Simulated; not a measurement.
Results of a calculation; reference values are marked as such.
All-electron atom: K III in [Ne] 3s2 3p4 4f1 (not the ground configuration). Code: a radial shooting solver on a logarithmic mesh with Libxc functionals. Model: non-relativistic Kohn-Sham, SOGGA, spin-polarised, spherical densities, point nucleus; open shells are filled with parallel spins first.

Normalised radial functions P(r) = r R(r), r in bohr:

```
   r/bohr * 2p down, o 3d down, + 4f up (the largest magnitude, 1.63, reaches the edge; | marks zero, & curves that meet)
  0.01241 &*
  0.01422 &*
  0.01642 & *
  0.01882 & *
  0.02173 &  *
   0.0249 &   *
  0.02875 &    *
  0.03294 &     *
  0.03804 &      *
  0.04359 &        *
  0.05034 &           *
  0.05813 &             *
   0.0666 &                *
  0.07692 &                    *
  0.08812 &                        *
   0.1018 +o                            *
   0.1166 +o                                 *
   0.1347 +o                                      *
   0.1543 + o                                         *
   0.1782 + o                                              *
   0.2041 +  o                                                *
   0.2357 +   o                                                 *
   0.2701 +    o                                                 *
   0.3119 +      o                                              *
   0.3574 +        o                                         *
   0.4127 +          o                                 *
   0.4728 +            o                         *
   0.5461 +               o               *
   0.6256 +                 o     *
   0.7225 |+               *   o
   0.8278 |+          *          o
    0.956 |+     *                 o
    1.104 | + *                     o
    1.265 | &                       o
    1.461 |* +                     o
    1.674 *   +                   o
    1.933 *    +               o
    2.214 *     +           o
    2.557 *       +     o
     2.93 *         +o
    3.384 *      o    +
    3.877 *    o       +
    4.477 *  o           +
    5.129 *o              +
    5.924 *o             +
    6.787 &            +
    7.838 &         +
     8.98 &      +
    10.37 &   +
    11.88 & +
    13.72 &+
    15.72 &
    18.16 &
```

2p down: eigenvalue -316.21 eV, 0 radial nodes, <r> = 0.351 bohr, 90 % of the charge inside 0.579 bohr. 3d down (empty): eigenvalue -22.676 eV, 0 radial nodes, <r> = 1.59 bohr, 90 % of the charge inside 2.60 bohr. 4f up: eigenvalue -6.412 eV, 0 radial nodes, <r> = 5.68 bohr, 90 % of the charge inside 8.20 bohr.

The calculation behind this took 0.13 s of wall time on one thread (processor not recorded).
